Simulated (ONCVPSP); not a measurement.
# Pseudopotential generation for Md: ONCV, PBEsol, fully relativistic.

* Element: mendelevium (Md)
* Generator: ONCVPSP 4.0.1
* Type: optimised norm-conserving Vanderbilt (ONCV)
* Functional: PBEsol
* Relativity: fully relativistic
* Frozen core: [Xe] 4f14 5d10
* Valence charge: 23
* Reference configuration: 5f13 6s2 6p6 7s2
* Partial waves: 6s+7s: rc 2.00 bohr, ncon 4, nbas 9, qcut 6.8 1/bohr, 2 projectors; 6p: rc 2.00 bohr, ncon 4, nbas 7, qcut 8.3 1/bohr, 2 projectors, debl 1.1 Ha; d scattering state at 0.15 Ha: rc 1.60 bohr, ncon 3, nbas 7, qcut 5.9 1/bohr, 2 projectors, debl 0.8 Ha; 5f: rc 0.90 bohr, ncon 4, nbas 7, qcut 14.4 1/bohr, 2 projectors, debl 3.2 Ha
* Local potential: polynomial inside 0.65 bohr (lpopt 5, dvloc0 0 Ha)
* Core correction: Teter function, fcfact 1.75, rcfact 1.75

Open shells are filled in proportion to 2j + 1.

All-electron outer shells of the reference configuration (PBEsol, scalar-relativistic, ld1.x):

| shell | level (eV) | outermost node (bohr) | outermost maximum (bohr) |
| --- | --- | --- | --- |
| 6s | -62.11 | 0.65 | 1.12 |
| 6p | -25.33 | 0.75 | 1.38 |
| 5f | -5.41 | 0.36 | 0.81 |
| 7s | -4.12 | 1.47 | 3.15 |

Results:

* Cutoffs needed: 97 Ha and 205 Ha (the cutoffs (Ha) at which the residual kinetic energy of the hardest occupied pseudo-wave falls to 1 and 0.1 mHa per electron)
* Ghost test: ghosts flagged at negative energy: s at -1186.5 eV, s at -68.1 eV, p3/2 at -812.4 eV, d5/2 at -230.1 eV, p1/2 at -643.4 eV and 1 more; no localised positive-energy state flagged; a true bound ghost makes a file unfit for plane-wave use
* Largest excitation error: -42 meV (all-electron minus pseudo) for 5f13 6s2 6p5 7s2, out of 4 test configurations
* rms error of d²Exc/dni dnj: 5.81 mHa without and 2.64 mHa with the model core

Generation and tests took about 12 s on one core of a shared server CPU.
